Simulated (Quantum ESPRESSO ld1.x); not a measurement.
Input (ld1.x (Quantum ESPRESSO 7.5)):

```
 &input
    atom='At',
    iswitch=1,
    rel=2,
    dft='PBE',
    config='[Hg] 6p2 7s0 5f0',
    rel_dist='average',
    verbosity='high',
    lsmall=.true.,
    prefix='ld1',
    max_out_wfc=37,
    file_charge='ld1.rho',
 /
```

Output (excerpt):

```
     Program LD1 v.7.5 starts

     --------------------------- All-electron run ----------------------------

     dirac relativistic calculation

     atomic number is 85.00
     dft =PBE   lsd =0 sic =0 latt =0  beta=0.20 tr2=1.0E-14
     Exchange-correlation= PBE
                           (   1   4   3   4   0   0   0)
     mesh =2131 r(mesh) =  99.22091 a.u. xmin = -8.00 dx = 0.00800
     1 Ry =  13.60569312 eV, c = 137.03599908

     n l j   nl                  e(Ry)          e(Ha)          e(eV)
     Spin orbit split results
     1 0 0.5 1S 1( 2.00)   -7040.371839484   -3520.185919742 -95789.1387198
     2 0 0.5 2S 1( 2.00)   -1276.918447804    -638.459223902 -17373.3605439
     2 1 0.5 2P 1( 2.00)   -1227.791798320    -613.895899160 -16704.9584269
     2 1 1.5 2P 1( 4.00)   -1036.637096009    -518.318548005 -14104.1662082
     3 0 0.5 3S 1( 2.00)    -313.185366694    -156.592683347  -4261.1039899
     3 1 0.5 3P 1( 2.00)    -290.994474530    -145.497237265  -3959.1815209
     3 1 1.5 3P 1( 4.00)    -247.900162764    -123.950081382  -3372.8535397
     4 0 0.5 4S 1( 2.00)     -75.462858502     -37.731429251  -1026.7244950
     4 1 0.5 4P 1( 2.00)     -65.735527053     -32.867763526   -894.3774084
     4 1 1.5 4P 1( 4.00)     -54.973385798     -27.486692899   -747.9510171
     3 2 1.5 3D 1( 4.00)    -211.894443575    -105.947221788  -2882.9707738
     3 2 2.5 3D 1( 6.00)    -202.836277501    -101.418138751  -2759.7281459
     5 0 0.5 5S 1( 2.00)     -15.882185687      -7.941092843   -216.0881446
     5 1 0.5 5P 1( 2.00)     -12.410087709      -6.205043855   -168.8478450
     5 1 1.5 5P 1( 4.00)     -10.216135398      -5.108067699   -138.9976031
     4 2 1.5 4D 1( 4.00)     -39.242607965     -19.621303983   -533.9228813
     4 2 2.5 4D 1( 6.00)     -37.236434044     -18.618217022   -506.6274946
     6 0 0.5 6S 1( 2.00)      -3.467453921      -1.733726960    -47.1771140
     5 2 1.5 5D 1( 4.00)      -5.278320370      -2.639160185    -71.8152072
     5 2 2.5 5D 1( 6.00)      -4.987138753      -2.493569377    -67.8534794
     4 3 2.5 4F 1( 6.00)     -16.739784188      -8.369892094   -227.7563666
     4 3 3.5 4F 1( 8.00)     -16.262395850      -8.131197925   -221.2611674
     6 1 0.5 6P 1( 0.67)      -2.600564904      -1.300282452    -35.3824880
     6 1 1.5 6P 1( 1.33)      -2.290776175      -1.145388088    -31.1675977
     7 0 0.5 7S 1( 0.00)      -1.291399708      -0.645699854    -17.5703881
     5 3 2.5 5F 1( 0.00)      -0.978590618      -0.489295309    -13.3144036
     5 3 3.5 5F 1( 0.00)      -0.970198120      -0.485099060    -13.2002179
     Averaged results
     1 0     1S 1( 2.00)   -7040.371839484   -3520.185919742 -95789.1387198
     2 0     2S 1( 2.00)   -1276.918447804    -638.459223902 -17373.3605439
     2 1     2P 1( 6.00)   -1100.355330113    -550.177665057 -14971.0969478
     3 0     3S 1( 2.00)    -313.185366694    -156.592683347  -4261.1039899
     3 1     3P 1( 6.00)    -262.264933353    -131.132466676  -3568.2962001
     4 0     4S 1( 2.00)     -75.462858502     -37.731429251  -1026.7244950
     4 1     4P 1( 6.00)     -58.560766216     -29.280383108   -796.7598142
     3 2     3D 1(10.00)    -206.459543931    -103.229771965  -2809.0251970
     5 0     5S 1( 2.00)     -15.882185687      -7.941092843   -216.0881446
     5 1     5P 1( 6.00)     -10.947452835      -5.473726418   -148.9476838
     4 2     4D 1(10.00)     -38.038903613     -19.019451806   -517.5456493
     6 0     6S 1( 2.00)      -3.467453921      -1.733726960    -47.1771140
     5 2     5D 1(10.00)      -5.103611400      -2.551805700    -69.4381705
     4 3     4F 1(14.00)     -16.466990852      -8.233495426   -224.0448242
     6 1     6P 1( 2.00)      -2.394039085      -1.197019542    -32.5725611
     7 0     7S 1( 0.00)      -1.291399708      -0.645699854    -17.5703881
     5 3     5F 1( 0.00)      -0.973794905      -0.486897452    -13.2491546

     final scf error:  4.1E-15 reached in  28 iterations

     Etot =  -45851.054636 Ry,  -22925.527318 Ha, -623835.378744 eV

     Ekin =   54159.415299 Ry,   27079.707649 Ha,  736876.384278 eV
     Encl = -116513.553678 Ry,  -58256.776839 Ha,-1585247.656017 eV
     Eh   =   17332.615066 Ry,    8666.307533 Ha,  235822.241606 eV
     Exc  =    -829.531323 Ry,    -414.765661 Ha,  -11286.348612 eV

     normalization and overlap integrals

     s(1S/1S) =  1.000000  <r> =   0.0153  <r2> =    0.0003  r(max) =   0.0093
     LC norm =  0.89371756 + SC norm =  0.10628244 =  1.00000000
     s(2S/2S) =  1.000000  <r> =   0.0636  <r2> =    0.0049  r(max) =   0.0542
     LC norm =  0.97533557 + SC norm =  0.02466443 =  1.00000000
     s(2P/2P) =  1.000000  <r> =   0.0520  <r2> =    0.0034  r(max) =   0.0400
     LC norm =  0.97524386 + SC norm =  0.02475614 =  1.00000000
     s(2P/2P) =  1.000000  <r> =   0.0613  <r2> =    0.0046  r(max) =   0.0477
     LC norm =  0.97846677 + SC norm =  0.02153323 =  1.00000000
     s(3S/3S) =  1.000000  <r> =   0.1652  <r2> =    0.0314  r(max) =   0.1534
     LC norm =  0.99164785 + SC norm =  0.00835215 =  1.00000000
     s(3P/3P) =  1.000000  <r> =   0.1559  <r2> =    0.0284  r(max) =   0.1428
     LC norm =  0.99170306 + SC norm =  0.00829694 =  1.00000000
     s(3P/3P) =  1.000000  <r> =   0.1728  <r2> =    0.0347  r(max) =   0.1584
     LC norm =  0.99264345 + SC norm =  0.00735655 =  1.00000000
     s(4S/4S) =  1.000000  <r> =   0.3630  <r2> =    0.1489  r(max) =   0.3442
     LC norm =  0.99707605 + SC norm =  0.00292395 =  1.00000000
     s(4P/4P) =  1.000000  <r> =   0.3632  <r2> =    0.1503  r(max) =   0.3414
     LC norm =  0.99717542 + SC norm =  0.00282458 =  1.00000000
     s(4P/4P) =  1.000000  <r> =   0.3983  <r2> =    0.1802  r(max) =   0.3728
     LC norm =  0.99753762 + SC norm =  0.00246238 =  1.00000000
     s(3D/3D) =  1.000000  <r> =   0.1498  <r2> =    0.0263  r(max) =   0.1236
     LC norm =  0.99275420 + SC norm =  0.00724580 =  1.00000000
     s(3D/3D) =  1.000000  <r> =   0.1549  <r2> =    0.0280  r(max) =   0.1276
     LC norm =  0.99300056 + SC norm =  0.00699944 =  1.00000000
     s(5S/5S) =  1.000000  <r> =   0.7891  <r2> =    0.6969  r(max) =   0.7359
     LC norm =  0.99916396 + SC norm =  0.00083604 =  1.00000000
     s(5P/5P) =  1.000000  <r> =   0.8344  <r2> =    0.7834  r(max) =   0.7659
     LC norm =  0.99925321 + SC norm =  0.00074679 =  1.00000000
     s(5P/5P) =  1.000000  <r> =   0.9196  <r2> =    0.9513  r(max) =   0.8431
     LC norm =  0.99936968 + SC norm =  0.00063032 =  1.00000000
     s(4D/4D) =  1.000000  <r> =   0.4000  <r2> =    0.1847  r(max) =   0.3640
     LC norm =  0.99774203 + SC norm =  0.00225797 =  1.00000000
     s(4D/4D) =  1.000000  <r> =   0.4110  <r2> =    0.1947  r(max) =   0.3728
     LC norm =  0.99783360 + SC norm =  0.00216640 =  1.00000000
     s(6S/6S) =  1.000000  <r> =   1.8492  <r2> =    3.8165  r(max) =   1.6776
     LC norm =  0.99982814 + SC norm =  0.00017186 =  1.00000000
     s(5D/5D) =  1.000000  <r> =   1.0943  <r2> =    1.3704  r(max) =   0.9506
     LC norm =  0.99955415 + SC norm =  0.00044585 =  1.00000000
     s(5D/5D) =  1.000000  <r> =   1.1293  <r2> =    1.4598  r(max) =   0.9737
     LC norm =  0.99957926 + SC norm =  0.00042074 =  1.00000000
     s(4F/4F) =  1.000000  <r> =   0.4149  <r2> =    0.2044  r(max) =   0.3254
     LC norm =  0.99818640 + SC norm =  0.00181360 =  1.00000000
     s(4F/4F) =  1.000000  <r> =   0.4207  <r2> =    0.2101  r(max) =   0.3307
     LC norm =  0.99822373 + SC norm =  0.00177627 =  1.00000000
     s(6P/6P) =  1.000000  <r> =   2.1044  <r2> =    4.9601  r(max) =   1.8764
     LC norm =  0.99986831 + SC norm =  0.00013169 =  1.00000000
     s(6P/6P) =  1.000000  <r> =   2.3206  <r2> =    6.0214  r(max) =   2.0820
     LC norm =  0.99989047 + SC norm =  0.00010953 =  1.00000000
     s(7S/7S) =  1.000000  <r> =   3.9411  <r2> =   17.2202  r(max) =   3.7635
     LC norm =  0.99995261 + SC norm =  0.00004739 =  1.00000000
     s(5F/5F) =  1.000000  <r> =   2.7869  <r2> =    9.3790  r(max) =   2.1497
     LC norm =  0.99992929 + SC norm =  0.00007071 =  1.00000000
     s(5F/5F) =  1.000000  <r> =   2.8281  <r2> =    9.6355  r(max) =   2.2020
     LC norm =  0.99993203 + SC norm =  0.00006797 =  1.00000000

     LC charge = 81.38971589 + SC charge =  0.61028411 = 82.00000000

     ------------------------ End of All-electron run ------------------------
```

Run on one thread of a shared host, so times are rough (Intel(R) Xeon(R) Processor @ 2.60GHz): 0.66 s of CPU time, 1.7 s wall, 28 iterations on 2131 mesh points.
